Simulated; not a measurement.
The numbers below are computed, except where a source is named.
All-electron atom: Be2+ in 1s1 2s1 (not the ground configuration). Code: a radial shooting solver on a logarithmic mesh with Libxc functionals. Model: non-relativistic Kohn-Sham, PBE, spin-polarised, spherical densities, point nucleus; open shells are filled with parallel spins first.

Normalised radial functions P(r) = r R(r), r in bohr:

```
   r/bohr * 1s up (the largest magnitude, 1.46, reaches the edge; | marks zero)
  0.02484 |             *
   0.0334 |                 *
  0.04455 |                     *
   0.0599 |                           *
  0.08053 |                                  *
   0.1074 |                                         *
   0.1444 |                                                *
   0.1926 |                                                    *
    0.259 |                                                      *
   0.3454 |                                                   *
   0.4643 |                                           *
   0.6243 |                              *
   0.8327 |                 *
    1.119 |       *
    1.493 |  *
    2.007 |*
    2.677 *
      3.6 *
     4.84 *
```

1s up: eigenvalue -173.82 eV, 0 radial nodes, <r> = 0.380 bohr, 90 % of the charge inside 0.678 bohr.

The run behind this took 0.04 s (wall time) on one thread (processor not recorded).
